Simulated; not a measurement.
Task: Isoelectronic series with 4 electrons, each ion in its NIST ground configuration. All-electron calculation, Dirac Kohn-Sham, PBE, spin-unpolarised, spherical densities, finite nucleus; Fermi nuclear charge, rms radius of each element as measured or else 0.836 A^(1/3) + 0.57 fm. Program: a radial shooting solver on a logarithmic mesh with Libxc functionals. Total energies (hartree) and mean radii <r> (bohr) (* marks an orbital that is empty in some or all of the ions):

ion,configuration,E (hartree),2p3/2*,2p1/2*,2s1/2,1s1/2
Sb47+,[He] 2s2,-3294.19551,0.1008,0.09600,0.1151,0.02829
I49+,[He] 2s2,-3572.49501,0.09676,0.09174,0.1102,0.02710
Cs51+,[He] 2s2,-3863.6248,0.09300,0.08779,0.1056,0.02599
Pr55+,[He] 2s2,-4485.4797,0.08627,0.08065,0.09724,0.02399
Pm57+,[He] 2s2,-4816.8019,0.08324,0.07741,0.09347,0.02308
Eu59+,[He] 2s2,-5162.1407,0.08041,0.07437,0.08993,0.02223
Tb61+,[He] 2s2,-5521.9308,0.07775,0.07150,0.08659,0.02142
Ho63+,[He] 2s2,-5896.4449,0.07525,0.06878,0.08344,0.02066
Tm65+,[He] 2s2,-6286.2019,0.07290,0.06622,0.08045,0.01993
Lu67+,[He] 2s2,-6691.5432,0.07068,0.06378,0.07762,0.01925
Ta69+,[He] 2s2,-7113.1084,0.06858,0.06146,0.07493,0.01859
Re71+,[He] 2s2,-7551.3116,0.06660,0.05925,0.07237,0.01797
Ir73+,[He] 2s2,-8006.7254,0.06472,0.05713,0.06992,0.01738
Au75+,[He] 2s2,-8479.9688,0.06293,0.05511,0.06758,0.01681
Tl77+,[He] 2s2,-8971.6952,0.06123,0.05317,0.06534,0.01626
Bi79+,[He] 2s2,-9482.6137,0.05961,0.05131,0.06320,0.01574
At81+,[He] 2s2,-10013.5677,0.05807,0.04952,0.06114,0.01523
Fr83+,[He] 2s2,-10565.0014,0.05660,0.04780,0.05915,0.01475
Ac85+,[He] 2s2,-11138.6362,0.05519,0.04613,0.05724,0.01428
Pa87+,[He] 2s2,-11734.8849,0.05384,0.04453,0.05540,0.01383
Np89+,[He] 2s2,-12354.9305,0.05255,0.04297,0.05361,0.01339
Am91+,[He] 2s2,-12999.3610,0.05131,0.04145,0.05189,0.01297

Estimate the row of La53+ ([He] 2s2).

Result: E (hartree) -4167.8553; 2p3/2* 0.08951; 2p1/2* 0.08410; 2s1/2 0.1013; 1s1/2 0.02496.

Timing: 23 timed runs behind this took 0.03 to 2.9 s of wall time each (median 0.03 s), on one thread of Arm Neoverse V2. The hosts were shared, so the times are rough.
